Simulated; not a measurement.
Q: Valence configurations of Po III. All-electron calculation, scalar-relativistic Kohn-Sham, PBE, spin-unpolarised, spherical densities, finite nucleus; Fermi nuclear charge, rms radius 5.5628 fm. Program: a radial shooting solver on a logarithmic mesh with Libxc functionals. Order these by energy: [Xe] 4f14 5d10 6p4; [Xe] 4f13.5 5d9 6s2 6p3.5; [Xe] 4f13 5d10 6s2 6p3; [Xe] 4f14 5d10 6s1 6p3; [Xe] 4f14 5d9 6s1 6p4; [Hg] 6p2; [Xe] 4f12.5 5d10 6s2 6p3.5; [Xe] 4f12.5 5d10 6s1.5 6p4; [Xe] 4f13.5 5d10 6s2 6p2.5; [Xe] 4f14 5d9 6s2 6p3.

A: From the lowest, in eV above it: [Hg] 6p2 0.000; [Xe] 4f14 5d10 6s1 6p3 12.907; [Xe] 4f14 5d10 6p4 26.053; [Xe] 4f14 5d9 6s2 6p3 31.996; [Xe] 4f14 5d9 6s1 6p4 45.709; [Xe] 4f13.5 5d10 6s2 6p2.5 87.646; [Xe] 4f13.5 5d9 6s2 6p3.5 122.30; [Xe] 4f13 5d10 6s2 6p3 180.21; [Xe] 4f12.5 5d10 6s2 6p3.5 277.76; [Xe] 4f12.5 5d10 6s1.5 6p4 284.93. NIST lists [Hg] 6p2 as the ground configuration; this level of theory agrees among the configurations tried. The energies are those of spherical spin-averaged densities, not of single terms.

Cost: 10 timed runs behind this took 0.11 to 0.12 s of wall time each (median 0.12 s), on one thread (processor not recorded).
